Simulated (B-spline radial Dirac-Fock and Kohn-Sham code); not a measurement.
# EELS cross sections of the Mc N5 (4d5/2) edge

System: atomic moscovium, configuration [Rn] 5f14 6d10 7s2 7p3 (predicted ground configuration). The computed values come from a radial atomic solver: the first Born approximation with generalised oscillator strengths from a Dirac-Hartree-Slater potential (longitudinal and transverse terms; continuum final states only, so no white lines or fine structure). The edge is taken at 1693.8 eV (orbital energy of the model).

Input of the calculation (task.json; shells as n, l, electrons):

```json
{"items": [{
  "Z": 115,
  "q": 0,
  "cfg": [[1, 0, 2], [2, 0, 2], [2, 1, 6], [3, 0, 2], [3, 1, 6], [3, 2, 10], [4, 0, 2], [4, 1, 6], [4, 2, 10], [4, 3, 14], [5, 0, 2], [5, 1, 6], [5, 2, 10], [5, 3, 14], [6, 0, 2], [6, 1, 6], [6, 2, 10], [7, 0, 2], [7, 1, 3]],
  "A": 290,
  "rrms": 6.1036,
  "do": "eels",
  "beams": [[60, 5], [60, 20], [60, 50], [80, 10], [100, 10], [100, 50], [120, 5], [120, 10], [120, 50], [200, 20], [200, 50], [200, 100], [300, 5], [300, 10]]
}]}
```

Launch: `python xray2_run.py task.json out`

Generalised oscillator strength df/dE of the whole subshell in 10⁻³ per eV, against momentum transfer:

| q (1/a₀) | 1 eV above | 80 eV above | 200 eV above | 250 eV above |
| --- | --- | --- | --- | --- |
| 0.0400 | 0.299 | 2.35 | 2.21 | 2.16 |
| 0.0695 | 0.299 | 2.35 | 2.22 | 2.16 |
| 0.121 | 0.300 | 2.35 | 2.22 | 2.16 |
| 0.210 | 0.300 | 2.36 | 2.22 | 2.16 |
| 0.365 | 0.301 | 2.38 | 2.23 | 2.17 |
| 0.634 | 0.303 | 2.45 | 2.25 | 2.18 |
| 1.10 | 0.310 | 2.66 | 2.32 | 2.24 |
| 1.91 | 0.330 | 3.22 | 2.50 | 2.39 |
| 3.33 | 0.372 | 4.32 | 2.87 | 2.71 |
| 5.78 | 0.396 | 4.81 | 2.98 | 2.83 |
| 10.0 | 0.264 | 2.25 | 1.56 | 1.55 |
| 17.5 | 0.0382 | 0.284 | 0.214 | 0.218 |
| 30.3 | 0.00268 | 0.0170 | 0.0154 | 0.0159 |

As q goes to zero the values tend to the optical oscillator strength. At 250 eV above the edge the largest value on this grid is at q = 5.78 per a₀; a free electron at rest would take up the loss of 1944 eV at q = 12.0 per a₀, where the Bethe ridge forms once the loss is well above the edge energy.
